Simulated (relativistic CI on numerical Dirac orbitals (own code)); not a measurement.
# Level scheme of At VII

These numbers are calculated, not measured: Dirac-Coulomb-Breit CI, orbitals from a KLI potential per configuration, model QED, unscaled Slater integrals (own radial code, finite nucleus).

CI space (outside the closed core [Xe] 4f14): 5d10 6s, 5d10 6p, 5d10 6d, 5d9 6s2, 5d10 6f, 5d10 5f, 5d9 6s 5f, 5d10 6g, 5d10 7s, 5d9 6s 6p, 5d10 7p, 5d9 6s 5g, 5d10 7d, 5d10 8s, 5d10 5g, 5d10 8p, 5d10 8d, 5d9 6s 7s, 5d9 6s 6d, 5d9 6s 7p, 5d9 6s 6f. Double excitations out of closed p, d and f shells are left out; levels of such configurations are missing from the list, as are those of other unlisted configurations, and high levels can miss mixing partners.

The lowest level is 5d10 6s 2S_1/2, with 100 % of that term; Hund's rules for 5d10 6s give 2S with J = 1/2, in agreement.

| No. | Configuration | Term | J | E (cm⁻¹) | % | Next component (%) | jj configuration (%) |
| --- | --- | --- | --- | --- | --- | --- | --- |
| 1 | 5d10 6s | 2S | 1/2 | 0 | 100 |  | 6s (100) |
| 2 | 5d10 6p | 2P° | 1/2 | 104164 | 99 | 1 5d9 6s 5f 2P° | 6p1/2 (99) |
| 3 | 5d10 6p | 2P° | 3/2 | 147066 | 99 | 1 5d9 6s 5f 2P° | 6p3/2 (99) |
| 4 | 5d9 6s2 | 2D | 5/2 | 231027 | 100 |  | 5d5/2^5 (100) |
| 5 | 5d9 6s2 | 2D | 3/2 | 262695 | 98 | 1 5d10 6d 2D | 5d3/2^3 5d5/2^6 (98) |
| 6 | 5d10 5f | 2F° | 5/2 | 287828 | 99 | 1 5d9 6s 6p 2F° | 5f5/2 (99) |
| 7 | 5d10 5f | 2F° | 7/2 | 288413 | 99 | 1 5d9 6s 6p 2F° | 5f7/2 (99) |
| 8 | 5d10 6d | 2D | 3/2 | 292723 | 99 | 1 5d9 6s2 2D | 6d3/2 (99) |
| 9 | 5d10 6d | 2D | 5/2 | 298223 | 100 |  | 6d5/2 (100) |
| 10 | 5d9 6s 6p | 4P° | 5/2 | 313701 | 56 | 25 4D° | 5d5/2^5 6s 6p1/2 (96) |
| 11 | 5d9 6s 6p | 4F° | 7/2 | 324807 | 53 | 24 2F° | 5d5/2^5 6s 6p1/2 (90) |
| 12 | 5d9 6s 6p | 2F° | 5/2 | 325260 | 43 | 32 4F° | 5d5/2^5 6s 6p1/2 (86) |
| 13 | 5d10 7s | 2S | 1/2 | 326795 | 100 |  | 7s (100) |
| 14 | 5d9 6s 6p | 4D° | 3/2 | 328908 | 28 | 25 4P° | 5d5/2^5 6s 6p1/2 (85) |
| 15 | 5d9 6s 6p | 4F° | 3/2 | 347537 | 79 | 11 2D° | 5d3/2^3 5d5/2^6 6s 6p1/2 (93) |
| 16 | 5d9 6s 6p | 4F° | 9/2 | 358170 | 100 |  | 5d5/2^5 6s 6p3/2 (100) |
| 17 | 5d9 6s 6p | 4P° | 3/2 | 359013 | 38 | 30 2D° | 5d3/2^3 5d5/2^6 6s 6p1/2 (68) |
| 18 | 5d9 6s 6p | 2F° | 5/2 | 359199 | 45 | 34 4F° | 5d3/2^3 5d5/2^6 6s 6p1/2 (77) |
| 19 | 5d9 6s 6p | 4D° | 1/2 | 360261 | 59 | 30 4P° | 5d3/2^3 5d5/2^6 6s 6p1/2 (68) |
| 20 | 5d9 6s 6p | 4D° | 7/2 | 368200 | 69 | 21 2F° | 5d5/2^5 6s 6p3/2 (99) |
| 21 | 5d10 7p | 2P° | 1/2 | 368325 | 94 | 2 5d9 6s 6p 4P° | 7p1/2 (94) |
| 22 | 5d9 6s 6p | 2D° | 5/2 | 368742 | 51 | 27 4D° | 5d5/2^5 6s 6p3/2 (86) |
| 23 | 5d9 6s 6p | 2P° | 3/2 | 370156 | 48 | 26 2D° | 5d5/2^5 6s 6p3/2 (75) |
| 24 | 5d9 6s 6p | 2P° | 1/2 | 371991 | 85 | 8 4P° | 5d5/2^5 6s 6p3/2 (70) |
| 25 | 5d10 7p | 2P° | 3/2 | 383547 | 93 | 5 5d9 6s 6p 2P° | 7p3/2 (93) |
| 26 | 5d9 6s 6p | 4P° | 1/2 | 389682 | 59 | 27 4D° | 5d3/2^3 5d5/2^6 6s 6p3/2 (93) |
| 27 | 5d9 6s 6p | 2F° | 7/2 | 394645 | 67 | 33 4F° | 5d3/2^3 5d5/2^6 6s 6p3/2 (55) |
| 28 | 5d9 6s 6p | 2P° | 3/2 | 395712 | 31 | 24 2D° | 5d3/2^3 5d5/2^6 6s 6p3/2 (57) |
| 29 | 5d9 6s 6p | 2P° | 3/2 | 399056 | 59 | 29 4D° | 5d5/2^5 6s 6p3/2 (56) |
| 30 | 5d9 6s 6p | 2D° | 5/2 | 399913 | 40 | 39 4D° | 5d3/2^3 5d5/2^6 6s 6p3/2 (86) |
| 31 | 5d9 6s 6p | 2F° | 7/2 | 401529 | 87 | 8 4D° | 5d5/2^5 6s 6p3/2 (52) |
| 32 | 5d9 6s 6p | 2D° | 5/2 | 405512 | 73 | 23 2F° | 5d5/2^5 6s 6p3/2 (77) |
| 33 | 5d9 6s 6p | 2P° | 1/2 | 427516 | 90 | 9 4D° | 5d3/2^3 5d5/2^6 6s 6p3/2 (91) |
| 34 | 5d9 6s 6p | 2F° | 5/2 | 430877 | 75 | 19 2D° | 5d3/2^3 5d5/2^6 6s 6p3/2 (88) |
| 35 | 5d9 6s 6p | 2D° | 3/2 | 437148 | 87 | 8 2P° | 5d3/2^3 5d5/2^6 6s 6p3/2 (88) |
| 36 | 5d10 6f | 2F° | 5/2 | 441871 | 98 | 1 5d9 6s 6p 2F° | 6f5/2 (98) |
| 37 | 5d10 6f | 2F° | 7/2 | 442387 | 100 |  | 6f7/2 (100) |
| 38 | 5d10 7d | 2D | 3/2 | 447686 | 100 |  | 7d3/2 (100) |
| 39 | 5d10 7d | 2D | 5/2 | 450333 | 100 |  | 7d5/2 (100) |
| 40 | 5d10 8s | 2S | 1/2 | 461255 | 100 |  | 8s (100) |
| 41 | 5d10 5g | 2G | 9/2 | 469628 | 100 |  | 5g9/2 (100) |
| 42 | 5d10 5g | 2G | 7/2 | 469698 | 100 |  | 5g7/2 (100) |
| 43 | 5d10 8p | 2P° | 1/2 | 482425 | 99 | 1 5d9 6s 5f 2P° | 8p1/2 (99) |
| 44 | 5d10 8p | 2P° | 3/2 | 490599 | 99 | 1 5d9 6s 5f 2P° | 8p3/2 (99) |
| 45 | 5d9 6s 5f | 4P° | 1/2 | 491290 | 97 | 2 4D° | 5d5/2^5 6s 5f5/2 (93) |

Energies count from the lowest computed level; ° marks odd parity. Filled j subshells are mostly left out of the jj labels.

The mean weight of the leading LS term, summed over parents, in these 45 levels is 80 %, and that of the leading jj configuration (from the same eigenvectors) 89 %.

At this charge configurations can still be misplaced by up to about 7 % of their energy. Levels and lines within the n = 5 or 6 shells can be off by up to 10 % or somewhat more, and those that change n by about 2 %, since core polarisation is missing. Levels that differ in their count of f electrons can be misplaced by several ten thousand cm⁻¹, since the correlation energy of f electrons is missing or only estimated; rates across such gaps can be off by orders of magnitude.

LS names give the leading component of a level, which can be under half, so a name can repeat, a term be missing and a line seem to break the LS rules.

Run time: the run behind this took 2.4 s of wall time on one thread of Arm Neoverse V1. The host was shared with other jobs, which can slow a run.
